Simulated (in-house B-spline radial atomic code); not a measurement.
**At III (At2+): [Xe] 4f14 5d10 6s2 6p3**

Level of theory: Dirac-Kohn-Sham AM05, spherical fractional occupations, Fermi nucleus of rms radius 5.53912 fm; calculated with an all-electron radial atomic-structure program (B-spline basis).

Effective charges: Z_r = [3n² - l(l+1)]/(2<r>) from the radius, Z_e = n√(-2ε) from the energy, and Slater's rules. Values are occupation-weighted means over j. An effective charge above Z reflects the relativistic contraction of the inner shells.

| shell | electrons | ε (eV) | <r> (bohr) | Z_r | Z_e | Slater |
| --- | --- | --- | --- | --- | --- | --- |
| 1s | 2 | -95622 | 0.0153 | 98.04 | 83.83 | 84.70 |
| 2s | 2 | -17338 | 0.06363 | 94.30 | 71.39 | 80.85 |
| 2p | 6 | -14955 | 0.05818 | 85.95 | 66.31 | 80.85 |
| 3s | 2 | -4243.8 | 0.1654 | 81.61 | 52.98 | 73.75 |
| 3p | 6 | -3555.9 | 0.1673 | 74.73 | 48.50 | 73.75 |
| 3d | 10 | -2797.8 | 0.1528 | 68.70 | 43.02 | 63.85 |
| 4s | 2 | -1013.2 | 0.3634 | 66.05 | 34.52 | 57.25 |
| 4p | 6 | -784.65 | 0.3868 | 59.46 | 30.38 | 57.25 |
| 4d | 10 | -506.06 | 0.4068 | 51.62 | 24.39 | 45.85 |
| 4f | 14 | -213.01 | 0.4183 | 43.03 | 15.83 | 34.45 |
| 5s | 2 | -204.81 | 0.7891 | 47.52 | 19.40 | 27.35 |
| 5p | 6 | -137.83 | 0.8914 | 40.95 | 15.91 | 27.35 |
| 5d | 10 | -58.456 | 1.12 | 30.81 | 10.36 | 13.85 |
| 6s | 2 | -37.175 | 1.885 | 28.64 | 9.92 | 8.30 |
| 6p | 3 | -23.337 | 2.338 | 22.67 | 7.86 | 8.30 |

The least bound orbital is 6p3/2 at -22.06 eV, and it is also the most diffuse (<r> = 2.42 bohr).

Spin-orbit splittings of the orbital energies (j = l + 1/2 above j = l - 1/2 when positive): 2p 2597 eV, 3p 585.2 eV, 3d 123.2 eV, 4p 146.4 eV, 4d 27.31 eV, 4f 6.5 eV, 5p 30.01 eV, 5d 3.961 eV, 6p 3.834 eV.

For the 1s electron the small component carries 10.6 % of the norm, the zero-frequency Breit interaction raises the level by 388 eV, self-energy by 255.7 eV, and vacuum polarisation lowers it by 57.14 eV.

The density falls to 0.001 bohr⁻³ at 4.025 bohr; Σ<r²> = 54.292 bohr² gives, by the non-relativistic formula and without the paramagnetism of open shells, a Langevin diamagnetic susceptibility of -43×10⁻⁶ cm³/mol.

Cost: the calculation behind this took 3 s of wall time on one thread (processor not recorded).
